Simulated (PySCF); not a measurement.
The bridging unit E of a benzo-fused heterole is swapped. Gas-phase values, no solvent. Strings in code marks are SMILES.

The four lowest singlet excitations (Tamm–Dancoff). All values below come from PBE0-D3(BJ)/def2-TZVP // PBE0-D3(BJ)/def2-SVP (PySCF). Excitations are Tamm–Dancoff values on a coarser integration grid. The basis has no diffuse functions, so Rydberg states are missing or too high.

```tsv
state	energy (eV)	wavelength (nm)	oscillator strength
S1	4.37	284	0.068
S2	4.66	266	0.012
S3	4.88	254	0.000
S4	5.59	222	0.128
```

### Question
Which member gives these states?
(A) `C1=Cc2ccccc2[SiH2]1`
(B) `O=S1(=O)C=Cc2ccccc21`
(C) `Cn1ccc2ccccc21`
(D) `B1C=Cc2ccccc21`

### Answer
B, `O=S1(=O)C=Cc2ccccc21`
